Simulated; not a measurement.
Problem. Neutral neptunium, configuration [Rn] 5f4 6d1.5 7s1.5 (fractional occupations, a model configuration). Calculated with a radial shooting solver on a logarithmic mesh with Libxc functionals: scalar-relativistic Kohn-Sham, PBE, spin-unpolarised, spherical densities, point nucleus. Some entries of the table are withheld. Estimate them.

orbital  occ.  eigenvalue (hartree)  <r> (bohr)
1s          2             -4381.617     0.01341
2s          2             -822.6569     0.05633
2p          6             -680.2806     0.05269
3s          2             -208.4701      0.1454
3p          6             -169.0790      0.1500
3d         10             -135.6207      0.1365
4s          2                   (1)      0.3145
4p          6             -40.64451         (2)
4d         10             -27.95062      0.3520
4f         14             -14.56758      0.3473
5s          2             -11.96504      0.6525
5p          6              -7.97257      0.7354
5d         10              -3.83033      0.8614
6s          2              -1.81925       1.437
6p          6              -0.86665       1.784
7s        1.5                   (3)       4.044
5f          4              -0.14143       1.418
6d        1.5              -0.07446       3.328

Solution. 
(1) 4s eigenvalue (hartree): -53.49761
(2) 4p <r> (bohr): 0.3394
(3) 7s eigenvalue (hartree): -0.15205

Time and hardware: the calculation behind this took 0.21 s (wall time) on one thread (processor not recorded).
